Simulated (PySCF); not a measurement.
PySCF was given this input:
```python
from pyscf import gto, scf, dft, solvent

mol = gto.M(
    atom='''
N     1.14434932   -1.06036207   -0.25106294
C     0.11910496   -0.23539371   -0.05081311
N    -1.23769525   -0.94713621   -0.14183329
S     0.09324168    1.34096165    0.26131887
H     1.06442170   -2.04713255   -0.44294642
H     2.07568228   -0.67232484   -0.20842790
H    -1.95590988   -0.22357537    0.02719969
H    -1.33868644   -1.68585130    0.57024315
H    -1.39858284   -1.36165210   -1.07201812
''',
    basis='6-31g',
    charge=1,
    verbose=4,
)

mf = dft.RKS(mol)
mf.xc = 'pbe0'
mf = mf.PCM()
mf.with_solvent.method = 'IEF-PCM'
mf.with_solvent.eps = 7.4257
mf.with_solvent.lebedev_order = 11
mf.kernel()
```

What total energy does PBE0/6-31G, IEF-PCM(tetrahydrofuran) (PySCF) give?

-548.2526 Eh

What HOMO energy does PBE0/6-31G, IEF-PCM(tetrahydrofuran) give?

-8.02 eV

Estimate the Mulliken (on the basis functions themselves) charges in atom order that PBE0/6-31G, IEF-PCM(tetrahydrofuran) returns for this input.

N1 -0.68, C2 0.07, N3 -0.76, S4 0.08, H5 0.43, H6 0.44, H7 0.47, H8 0.47, H9 0.47

Give the HOMO-LUMO gap at the level PBE0/6-31G, IEF-PCM(tetrahydrofuran).

5.78 eV

What nuclear repulsion energy does PBE0/6-31G, IEF-PCM(tetrahydrofuran) give?

165.9786 Eh

Predict the number of basis functions from PBE0/6-31G, IEF-PCM(tetrahydrofuran).

50
